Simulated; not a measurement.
All-electron atom: Ra III in [Rn]. Calculated with a radial shooting solver on a logarithmic mesh with Libxc functionals: scalar-relativistic Kohn-Sham, LB94 model potential, spin-unpolarised, spherical densities, finite nucleus; Fermi nuclear charge, rms radius 5.7211 fm.

Unscreened Slater integrals over Kohn-Sham orbitals (cm^-1). Empty in this configuration: 7s.

\begin{tabular}{lr}
integral & value \\ \hline
F0(6p,6p) & 96370 \\
F2(6p,6p) & 52503 \\
F0(6p,6s) & 105680 \\
G1(6p,6s) & 65384 \\
F0(6p,5d) & 117980 \\
F2(6p,5d) & 38825 \\
G1(6p,5d) & 12249 \\
G3(6p,5d) & 11375 \\
F0(6p,5p) & 120720 \\
F2(6p,5p) & 32477 \\
G0(6p,5p) & 5579.3 \\
G2(6p,5p) & 7640.5 \\
F0(6p,7s) & 63336 \\
G1(6p,7s) & 8064.0 \\
F0(6s,6s) & 119780 \\
F0(6s,5d) & 141180 \\
G2(6s,5d) & 25942 \\
F0(6s,5p) & 145770 \\
G1(6s,5p) & 12630 \\
F0(6s,7s) & 65429 \\
G0(6s,7s) & 3530.0 \\
F0(5d,5d) & 199530 \\
F2(5d,5d) & 105810 \\
F4(5d,5d) & 71776 \\
F0(5d,5p) & 216310 \\
F2(5d,5p) & 112370 \\
G1(5d,5p) & 139410 \\
G3(5d,5p) & 87646 \\
F0(5d,7s) & 68850 \\
G2(5d,7s) & 3263.8 \\
F0(5p,5p) & 239360 \\
F2(5p,5p) & 129120 \\
F0(5p,7s) & 69676 \\
G1(5p,7s) & 1986.4 \\
F0(7s,7s) & 53154 \\
\end{tabular}

The calculation behind this took 7 s of wall time on one thread (processor not recorded).
